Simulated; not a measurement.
Bonds to the group Y in Y-Bi(OH)2. Gas-phase values, no solvent. Each species was relaxed from one start; no search for lower structures was made at this level. In the def2 sets, heavy atoms carry core potentials. Strings in code marks are SMILES.

All values below come from B3LYP-D3(BJ)/def2-TZVP // PBE0-D3(BJ)/def2-SVP. All candidates: neutral, multiplicity 1. B3LYP has the VWN-RPA correlation part, as in Gaussian.

```yaml
HOMO: -7.40 eV
HOMO–LUMO gap: 6.01 eV
vertical ionisation energy (Delta-SCF): 9.24 eV
```

Question: Which member has these values?
A) `[OH][Bi]([OH])[CH2]C(F)(F)F`
B) `[OH][Bi]([OH])[c]1ccccc1`
C) `[CH3][Bi]([OH])[OH]` (O–Bi–O–H torsion 65°, O–Bi–O–H torsion -65°)
D) `C=[CH][Bi]([OH])[OH]`

Answer: B, `[OH][Bi]([OH])[c]1ccccc1`. The others give `[OH][Bi]([OH])[CH2]C(F)(F)F`: -7.62 eV, 6.13 eV, 9.75 eV; `C=[CH][Bi]([OH])[OH]`: -7.29 eV, 5.80 eV, 9.40 eV; `[CH3][Bi]([OH])[OH]` (O–Bi–O–H torsion 65°, O–Bi–O–H torsion -65°): -7.47 eV, 6.46 eV, 9.69 eV
